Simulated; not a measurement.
Program: an electronic-structure code.

The input (input.yaml):

```yaml
crystal:
  periodic: [false, false, false]
  atoms:
    - { symbol: C, position_ang: [-1.803242, 0.622435, 1.65154] }
    - { symbol: "N", position_ang: [-1.24408, -0.490941, 1.320085] }
    - { symbol: Si, position_ang: [-0.962298, -0.770281, -0.447861] }
    - { symbol: O, position_ang: [-1.470578, -2.360082, -0.804334] }
    - { symbol: Si, position_ang: [1.209038, -0.407244, -0.930356] }
    - { symbol: C, position_ang: [1.895594, 1.181295, -0.222211] }
    - { symbol: H, position_ang: [-2.168943, 1.424499, 0.954211] }
    - { symbol: H, position_ang: [-2.022959, 0.837354, 2.706285] }
    - { symbol: H, position_ang: [-1.93414, 0.056866, -1.157983] }
    - { symbol: H, position_ang: [-0.867752, -2.935976, -0.271109] }
    - { symbol: H, position_ang: [1.397459, -0.448613, -2.350852] }
    - { symbol: H, position_ang: [1.991824, -1.491627, -0.38144] }
    - { symbol: H, position_ang: [2.98331, 1.258186, -0.385478] }
    - { symbol: H, position_ang: [1.715657, 1.266922, 0.86689] }
    - { symbol: H, position_ang: [1.394415, 2.051381, -0.684363] }
basis:
  gaussian: { orbitals: STO-3G }
hamiltonian:
  xc: pbe0
  dispersion: d4
md:
  timestep: 0.25
  n_steps: 25
  ensemble: nve
  temperature: 700.0
  initial_velocities: maxwell_boltzmann
  seed: 669419
  friction: 0.01
  masses: [{ species: H, mass: 10.0 }]
scf:
  lower_state_search: "off"
```

Command:

```bash
$ dft run input.yaml --threads 1 --pin off --max-ram 2048MiB --backend cpu --events-out ev --progress --plain --runs-dir out
```

Question: What does the program answer?

Answer: The input was rejected before any iteration.

```
Error: invalid value for `md.friction`: only applies to ensemble: nvt_langevin or npt_langevin — drop it or switch ensemble
```

The PBE0-D4/STO-3G dynamics run behind this (15 atoms in its input) lasted 0.01 s of wall time on one thread of Arm Neoverse V2. The host was shared, and the program was a development build.
